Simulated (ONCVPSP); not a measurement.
## Pseudopotential generation for Br: ONCV, PBE, scalar-relativistic.

ONCVPSP 4.0.1 input, shortened (lines: element, Z, core and valence counts, functional; n l f; lmax; l rc ep ncon nbas qcut; lloc lpopt rc5 dvloc0; l nproj debl; icmod fcfact rcfact), PBE, scalar-relativistic:

```
  Br 35.00    4    4        4      upf
    1    0    2.00
    2    0    2.00
    2    1    6.00
    3    0    2.00
    3    1    6.00
    3    2   10.00
    4    0    2.00
    4    1    5.00
    2
    0    1.05    0.00    4    7    8.00
    1    0.80    0.00    4    9   15.10
    2    0.80    0.00    3    7   23.40
    4    5    0.80    1.00
    0    2    1.50
    1    2    3.40
    2    1    2.00
    0    0.00    0.00
```

(1) Does this generation succeed?

Results:

(1) No. ONCVPSP 4.0.1 stopped with "optimize: ERROR ps0norm > uunorm, code will stop": the continuity conditions at rc already need more norm inside rc than the all-electron wave has, so norm conservation cannot be met. It happened in the s channel.

The ONCVPSP run behind this lasted 0.19 s of wall time on one thread (processor not recorded).
